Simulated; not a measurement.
Am+, 94 electrons, occupied as [Rn] 5f7 7s1. Calculated with a radial shooting solver on a logarithmic mesh with Libxc functionals: Dirac Kohn-Sham, PBE, spin-unpolarised, spherical densities, point nucleus; open shells are shared between the two j in proportion to 2j + 1.

Normalised radial functions P(r) = r R(r) (large component), r in bohr:

r,6s1/2,6p1/2,5f5/2
0.0026,0.1203,0.0315,0.0000
0.004202,0.1356,0.0506,0.0000
0.006736,0.1260,0.0809,0.0000
0.01089,0.0665,0.1250,0.0002
0.01759,-0.0560,0.1702,0.0012
0.0282,-0.1843,0.1684,0.0060
0.04558,-0.1515,0.0380,0.0262
0.07366,0.1449,-0.1956,0.0958
0.1181,0.2509,-0.1792,0.2585
0.1908,-0.2606,0.2576,0.4528
0.3084,-0.1742,0.1489,0.3296
0.4945,0.5664,-0.4955,-0.3047
0.7991,-0.2461,0.1023,-0.8844
1.291,-1.0278,0.9382,-0.8140
2.07,-0.4837,0.6065,-0.4393
3.346,-0.0583,0.1210,-0.1549
5.407,-0.0012,0.0059,-0.0328
8.669,0.0000,0.0000,-0.0029

6s1/2: eigenvalue -56.878 eV, 5 radial nodes at r = 0.0145, 0.0601, 0.155, 0.340, 0.733 bohr, <r> = 1.39 bohr, 90 % of the charge inside 1.98 bohr. 6p1/2: eigenvalue -37.287 eV, 4 radial nodes at r = 0.0495, 0.147, 0.341, 0.766 bohr, <r> = 1.56 bohr, 90 % of the charge inside 2.25 bohr. 5f5/2: eigenvalue -9.346 eV, 1 radial node at r = 0.407 bohr, <r> = 1.32 bohr, 90 % of the charge inside 2.17 bohr.

Cost: the run behind this needed 0.24 s on one thread (processor not recorded).
